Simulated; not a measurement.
`[CH3][W](=[O])([OH])=[S]` + NH₃ → `[CH3][W]([NH2])(=[O])=[S]` + H₂O at 400 K and 1 bar (ligand exchange at a W–O bond).

Calculated with an electronic-structure code (gas phase, PBE0-D4/def2-TZVP geometries, no zero-point term in ΔE). CCSD(T)/CBS adds triple-zeta CCSD(T) − MP2 to the extrapolated MP2 energy (def2 sets, frozen cores). This one scheme is used for every species. def2 core potentials past Kr. For W outer-core shells are correlated without core-valence functions, which leaves a few kJ/mol of doubt a bond. One conformer a species, not always the lowest.

```csv
species,CCSD(T)/CBS energy (Eh),H − E (kJ/mol),S (J/(mol·K))
`[CH3][W](=[O])([OH])=[S]`,-655.68404,176.0,399.6
NH₃,-56.50880,104.2,203.1
`[CH3][W]([NH2])(=[O])=[S]`,-635.80701,209.9,403.0
H₂O,-76.37941,69.8,198.6
```

H − E and S are ideal-gas, rigid-rotor, harmonic terms from PBE0-D4/def2-TZVP, for one conformer and one mirror image of each species. 1 Eh = 2625.50 kJ/mol, R = 8.31446 J/(mol·K).

Q: By hand: ΔE, ΔH, ΔS and ΔG.

A: ΔE = (-635.80701) + (-76.37941) − (-655.68404) − (-56.50880) = 0.00642 Eh = 16.9 kJ/mol. Δ(H − E) = 209.9 + 69.8 − 176.0 − 104.2 = -0.5, so ΔH = 16.4 kJ/mol. ΔS = 403.0 + 198.6 − 399.6 − 203.1 = -1.1 J/(mol·K). ΔG = 16.4 − 400 × (-1.1)/1000 = 16.8 kJ/mol.

Q: By hand: the equilibrium constant, and the temperature at which ΔG would vanish if ΔH and ΔS stayed fixed.

A: log₁₀ K = −ΔG/(RT ln 10) = -2.2. ΔH and −TΔS have one sign here, so there is no such temperature.

The number of gas molecules stays the same, so ΔS is small and ΔH decides. A doubt of 5 kJ/mol in ΔE shifts log₁₀ K by 0.7 here. Other conformers and mirror images would add mixing entropy, several J/(mol·K) or more a flexible species. These are equilibria of isolated gas molecules and say nothing of rates. Largest T1 diagnostic: 0.023 (customary marks: 0.02 for closed shells, 0.045 for open ones).

ΔS is within the doubt of such terms, so its sign, and with it that verdict, could turn.

Wall-clock times of runs on species here (3 to 10 atoms): PBE0-D4/def2-TZVP relaxation (4 runs), 0.8 to 66 s each; PBE0-D4/def2-TZVP vibrational analysis (4 runs), 0.8 s to 2.4 min each. They ran on 2 to 4 threads of various AMD EPYC and Arm Neoverse processors (where recorded). Some hosts were shared with other jobs. The program was a development build.
